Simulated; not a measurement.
The bohrium ion Bh+, 106 electrons, occupied as [Rn] 5f14 6d4 7s2 (the NIST ground configuration). Method: scalar-relativistic Kohn-Sham, BLYP, spin-polarised, spherical densities, finite nucleus; open shells are filled with parallel spins first (spin-orbit coupling, left out, can overturn this in heavy ions); Fermi nuclear charge, rms radius 5.97 fm (estimated from 0.836 A^(1/3) + 0.57 fm); computed with a radial shooting solver on a logarithmic mesh with Libxc functionals.

Radial electron density D(r) = 4 pi r^2 rho(r):

r (bohr)  D(r) (e/bohr)    spin D(r)
0.001236          63.90  -0.00000987
0.001715          86.97   -0.0000168
0.002362          112.7   -0.0000311
0.003253          138.3   -0.0000632
0.004515          158.2    -0.000140
0.006218          164.6    -0.000305
0.008632          155.3    -0.000628
0.01189           141.5     -0.00101
0.0165            147.0    -0.000564
0.02273           184.3      0.00421
0.0313            219.4       0.0220
0.04344           202.3       0.0645
0.05983           174.6        0.114
0.08305           207.8       0.0965
0.1144            203.0     -0.00555
0.1575            146.9       0.0432
0.2187            166.5        0.198
0.3011            123.7       0.0184
0.418             65.28        0.231
0.5756            64.54        0.369
0.7927            41.77      -0.0919
1.1               21.60         1.06
1.515             10.17         2.48
2.104             4.223         2.02
2.897             1.706        0.793
4.022            0.4034        0.132
5.539           0.04000      0.00769
7.627          0.001130    0.0000780

D(r) has 5 maxima, at r = 0.00602, 0.0336, 0.0967, 0.229, 0.527 bohr, and minima at 0.0133, 0.0594, 0.165, 0.446 bohr, inside which lie 1.78, 10.57, 30.20, 62.93 electrons.

Timing: the run behind this needed 0.4 s on one thread (processor not recorded).
